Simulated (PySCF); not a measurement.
Compound: C3H9NO4Si.
Geometry (GFN2-xTB, Å), atoms numbered from 1 in this order:
```xyz
18
C3H9NO4Si angstrom
C     -2.8906   -0.3476    0.8918
O     -1.5053   -0.1598    0.8187
Si    -0.6498   -0.0819   -0.5386
N     -1.1128    1.2664   -1.5093
O     -0.7464   -1.4420   -1.4110
O      0.8762    0.0901    0.1437
C      1.9624   -0.1266   -0.5652
C      3.2325    0.0762    0.2160
O      1.9319   -0.4414   -1.7318
H     -3.1547   -1.3492    0.5505
H     -3.1865   -0.2227    1.9334
H     -3.4117    0.3810    0.2692
H     -0.6929    1.3843   -2.4170
H     -1.2374    2.1629   -1.0682
H     -0.0465   -1.6042   -2.0448
H      3.9957   -0.6123   -0.1356
H      3.5824    1.0929    0.0455
H      3.0447   -0.0596    1.2762
```

Computed at PBE0/pcSseg-1 (PySCF, non-relativistic), with Q(17O) = −0.0256 b, Q(14N) = 0.02044 b: O2, 17O (I = 5/2): χzz = -10.18 MHz, η = 0.386; N4, 14N (I = 1): χzz = -4.461 MHz, η = 0.308; O5, 17O (I = 5/2): χzz = -8.642 MHz, η = 0.551; O6, 17O (I = 5/2): χzz = -7.905 MHz, η = 0.183; O9, 17O (I = 5/2): χzz = 9.520 MHz, η = 0.095.

(1) Find the zero-field quadrupole resonance frequencies of 17O at O2.

(2) Where would the pure quadrupole (NQR) lines of 14N at N4 fall for the rigid, isolated species?

(3) Find the zero-field quadrupole resonance frequencies of 17O at O5.

(4) Find the zero-field quadrupole resonance frequencies of 17O at O6.

(5) Find the zero-field quadrupole resonance frequencies of 17O at O9.

Results:

(1) From the eigenvalues of H = χ/[4I(2I − 1)] × [3Iz² − I(I + 1) + η(Ix² − Iy²)], steps between neighbouring levels, labelled as for η = 0: ±1/2↔±3/2 1.757 MHz, ±3/2↔±5/2 2.970 MHz (silyl ether oxygen).

(2) From ν± = (3/4)|χ|(1 ± η/3) and ν0 = |χ|η/2: ν+ 3.689 MHz, ν− 3.002 MHz, ν0 0.687 MHz (silicon-bound nitrogen).

(3) From the eigenvalues of H = χ/[4I(2I − 1)] × [3Iz² − I(I + 1) + η(Ix² − Iy²)], steps between neighbouring levels, labelled as for η = 0: ±1/2↔±3/2 1.668 MHz, ±3/2↔±5/2 2.462 MHz (silanol oxygen).

(4) From the eigenvalues of H = χ/[4I(2I − 1)] × [3Iz² − I(I + 1) + η(Ix² − Iy²)], steps between neighbouring levels, labelled as for η = 0: ±1/2↔±3/2 1.228 MHz, ±3/2↔±5/2 2.356 MHz (oxygen singly bound to a carbonyl carbon).

(5) From the eigenvalues of H = χ/[4I(2I − 1)] × [3Iz² − I(I + 1) + η(Ix² − Iy²)], steps between neighbouring levels, labelled as for η = 0: ±1/2↔±3/2 1.442 MHz, ±3/2↔±5/2 2.851 MHz (carbonyl oxygen).

In a crystal, neighbours and librations shift these lines. GFN2-xTB frequencies show an imaginary mode (30i cm⁻¹), so this geometry is no minimum at that level. GFN2-xTB bond lengths can be off by several hundredths of an ångström, more for odd bonds, and the gradients follow them. With so small a basis the couplings can be 20 % off.

The run behind these numbers computed NMR shieldings as well. Hardware: one thread of an Arm Neoverse N1 (shared host). Cost: 69 s of wall time, 0.92 GiB resident at most.

One conformer stands for the species.
